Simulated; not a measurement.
Values are calculated unless marked as measured or tabulated.
Problem. These are the eigenvalues of the occupied orbitals of an atom or ion with whole-number occupations (eV). Code: a radial shooting solver on a logarithmic mesh with Libxc functionals. Model: Dirac Kohn-Sham, relativistic LDA (MacDonald-Vosko exchange, VWN5 correlation), spin-unpolarised, spherical densities, finite nucleus; Fermi nuclear charge, rms radius of each element as measured or else 0.836 A^(1/3) + 0.57 fm.

1s1/2: -159847.0
2s1/2: -31640.07
2p1/2: -30722.14
2p3/2: -23289.88
3s1/2: -8437.416
3p1/2: -8003.067
3p3/2: -6229.754
3d3/2: -5552.985
3d5/2: -5223.953
4s1/2: -2427.401
4p1/2: -2220.659
4p3/2: -1727.924
4d3/2: -1404.230
4d5/2: -1318.956
4f5/2: -890.2867
4f7/2: -865.8032
5s1/2: -700.5425
5p1/2: -611.7336
5p3/2: -476.8216
5d3/2: -346.7718
5d5/2: -326.7231
6s1/2: -228.4283
6p1/2: -197.5165
5f5/2: -176.4925
5f7/2: -172.6788
6p3/2: -168.0000

Which element is it, and in what charge state? The configuration may be excited.

Solution. Z = 105, dubnium, charge +10: Db10+ in [Hg] 5f(5/2: 6, 7/2: 6) 6p(1/2: 2, 3/2: 1). The list shows which subshells hold electrons but not how many an open one holds; the 1s level, -5874.3 hartree, gives Z - s = 108.4 by -(Z - s)^2/2, which with screening and relativity narrows Z to a few neighbours, and the depths of the outer levels then fix element, charge and occupations together.

The calculation behind this took 0.25 s of wall time on one thread (processor not recorded).
